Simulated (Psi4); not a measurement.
Approach curve of the dimer CH2O ··· CH2O2 (SMILES C=O and O=CO). Monomers: optimised at B3LYP-D3(BJ) (def2-TZVP), held rigid. Orientation: a random orientation, not optimised. The monomers approach along the line of their centres of mass (distance R); nothing else relaxes.

Geometry at R = 4.45 Å (first 4 atoms: monomer A):
```
9

C     -0.0058     0.0007     0.0002
O      1.1829    -0.1342    -0.0764
H     -0.6998    -0.8606    -0.0557
H     -0.4773     0.9941     0.1318
O     -3.4069    -0.0426     0.1947
C     -3.4797     1.2282    -0.2362
O     -4.3175     1.6592    -0.9742
H     -4.1482    -0.5317    -0.2001
H     -2.6535     1.8095     0.1921
```

- SCS-MP2/aug-cc-pVDZ = DF-SCS-MP2/aug-cc-pVDZ, frozen core, counterpoise-corrected (Psi4)
- PBE0/def2-TZVP, counterpoise-corrected (Psi4)
- SAPT0/jun-cc-pVDZ, frozen core (Psi4)

Interaction energies in kcal/mol:

| R / Å | SCS-MP2/aug-cc-pVDZ | PBE0/def2-TZVP |
|---|---|---|
| 3.83 | 6.78 | 5.80 |
| 4.09 | 2.24 | 1.95 |
| 4.27 | 0.90 | 0.84 |
| 4.45 | 0.26 | 0.30 |
| 4.68 | -0.07 | 0.03 |
| 4.85 | -0.14 | -0.03 |
| 5.12 | -0.14 | -0.03 |
| 5.48 | -0.08 | 0.01 |
| 5.96 | -0.01 | 0.06 |
| 6.61 | 0.03 | 0.08 |
| 7.65 | 0.04 | 0.07 |
| 8.98 | 0.04 | 0.05 |

**Question.** Predict the corresponding SAPT0/jun-cc-pVDZ column.

**Answer.** 3.83: 6.02; 4.09: 2.06; 4.27: 0.92; 4.45: 0.39; 4.68: 0.12; 4.85: 0.06; 5.12: 0.05; 5.48: 0.08; 5.96: 0.12; 6.61: 0.12; 7.65: 0.11; 8.98: 0.08 (kcal/mol).
